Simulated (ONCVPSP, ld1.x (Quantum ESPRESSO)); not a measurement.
# Hardness and transferability of assorted potentials

Generated with ld1.x 7.5 (TM, RRKJ, ultrasoft, PAW), atompaw 4.2 or ONCVPSP 4.0.1. The cutoff is in Ry: for ld1.x and atompaw files where the sum of valence levels is converged to 10 mRy in a Bessel basis, for ONCV files where the hardest occupied wave has 1 mHa per electron of residual kinetic energy. The error is the largest all-electron minus pseudo excitation energy over each file’s own four to seven test configurations (ionisations up to +4, promotions, holes and added fractions of an electron), all of which were solved. The labels leave out finer settings (local radius, basis sizes, second energies), which also bear on the numbers. Spin-polarised tests are not counted. The rows are a selection from randomly drawn settings: files with unsolved tests, undetermined cutoffs or missed reference levels are left out.

A true bound ghost makes a file unfit for plane-wave use even where its test errors are small: the radial tests pick states by their node count and pass the ghost by.

| element | potential | cutoff (Ry) | largest error (meV) | bound ghosts |
| --- | --- | --- | --- | --- |
| P | ONCV, PBE, scalar-relativistic, rc 1.45/1.25/1.10 (spd), local smoothed, core correction no, reference 3s1.75 3p3.25, qcut 4/6.8/7.6, projectors 3/2/2 | 52 | -3.5 | s, p |
| K | TM, PBE, scalar-relativistic, rc 3.05/4.05/4.20/4.00 (spdf), local f, core correction yes, reference 3d0 4s0.75 4p0 | 6 | -4.2 | none |
| Ti | ONCV, PBEsol, scalar-relativistic, rc 1.95/1.25/2.25 (spd), local smoothed, core correction yes, reference 3s2 3p6 3d2 4s2, qcut 7.4/9.8/8.4, projectors 2/1/2 | 45 | +106 | none |
| Ga | TM semilocal, PBE, scalar-relativistic, rc 1.75/2.35 (sp), local p, core correction yes, reference 4s2 4p1 | 15 | -178 | none |
| Br | ONCV, PBE, scalar-relativistic, rc 1.35/1.30/1.10 (spd), local smoothed, core correction no, reference 4s2 4p3, qcut 4.9/5.4/7.8, projectors 3/2/1 | 250 | -35 | s |
| Zr | ONCV, LDA (Perdew-Zunger), scalar-relativistic, rc 2.25/1.90/2.50 (spd), local smoothed, core correction no, reference 4s2 4p6 4d2 5s2, qcut 5.4/5.6/5.7, projectors 2/2/1 | 23 | -8.0 | none |
| Cm | ONCV, PBE, scalar-relativistic, rc 2.05/1.85/2.75/1.55 (spdf), local smoothed, core correction yes, reference 5f7 6s2 6p6 6d1 7s1, qcut 6.6/4.3/4.1/12.8, projectors 2/3/1/2 | 115 | -19 | s |

Q: Fill in the row for Ga: ONCV, PBE, scalar-relativistic, rc 1.05/1.05/0.80 (spd), local d, core correction yes, reference 3s2 3p6 3d10 4s1, qcut 14.3/16.7/22, projectors 2/2/0.

A: cutoff 337 Ry, largest error +2.6 meV, bound ghosts: none.

Q: Fill in the row for Pd: ONCV, LDA (Perdew-Wang 92), scalar-relativistic, rc 1.50/1.35/1.45/1.30 (spdf), local smoothed, core correction yes, reference 4s2 4p6 4d8.5, qcut 10/12.9/7.1/8.2, projectors 2/2/2/1.

A: cutoff 90 Ry, largest error -1.0 meV, bound ghosts: none.

Time and hardware: 9 timed runs behind this took 2 to 13 s of wall time each (median 3.9 s), on one thread (processor not recorded).
